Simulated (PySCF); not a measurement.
Task: Give a BHandHLYP/6-31G* geometry of `C(/C(CC)=C/F)(O)=O`.

Result: 
```xyz
15
C5H7FO2 angstrom
C     -1.7358   -0.8712    0.2766
C     -0.9487   -0.0053   -0.7055
C      0.3660    0.4619   -0.1513
C      0.5944    1.7004    0.2611
F     -0.3430    2.6375    0.2054
C      1.4577   -0.5238   -0.0614
O      1.3703   -1.6617   -0.4354
O      2.5872   -0.0432    0.4822
H     -2.6760   -1.1886   -0.1675
H     -1.9624   -0.3199    1.1860
H     -1.1723   -1.7599    0.5438
H     -0.7560   -0.5755   -1.6106
H     -1.5372    0.8627   -0.9856
H      1.5217    2.0646    0.6633
H      3.2203   -0.7686    0.4822
```

Any rigid rotation of these coordinates is as good. Atoms count from 1 in this order. Of the pairs four or more bonds apart, O8···H14 is among the closest relative to their van der Waals radii: 2.37 Å, 87 % of the sum of Bondi's values. O8 (acid hydroxyl oxygen) is bent (angle 106.5°). The C–O distances run from 1.201 Å (C6=O7, drawn double) to 1.342 Å (C6–O8, drawn single), a spread of 0.141 Å. The 4 C–C bonds span 1.325 Å (C3=C4, drawn double) to 1.528 Å (C1–C2, drawn single), a spread of 0.203 Å.

Bonds between heavy atoms (Å): C1–C2 1.528, C2–C3 1.501, C3=C4 1.325, C4–F5 1.327, C3–C6 1.474, C6=O7 1.201, C6–O8 1.342.

Theory: PySCF, BHandHLYP/6-31G* geometry optimisation, gas phase.

Point group: C1 (no symmetry element, even within 0.4 Å). Not checked by BHandHLYP/6-31G* frequencies. The numbers are those of one conformer (C1–C2–C3–C4 -105°, C2–C3–C6–O7 2°, C3–C6–O8–H 180°).

The run took 90 s wall on Arm Neoverse N1, one thread, shared host with 64 logical CPUs at a one-minute load of 55, and the process peaked at 0.56 GiB of memory. That covers the optimisation of the geometry.
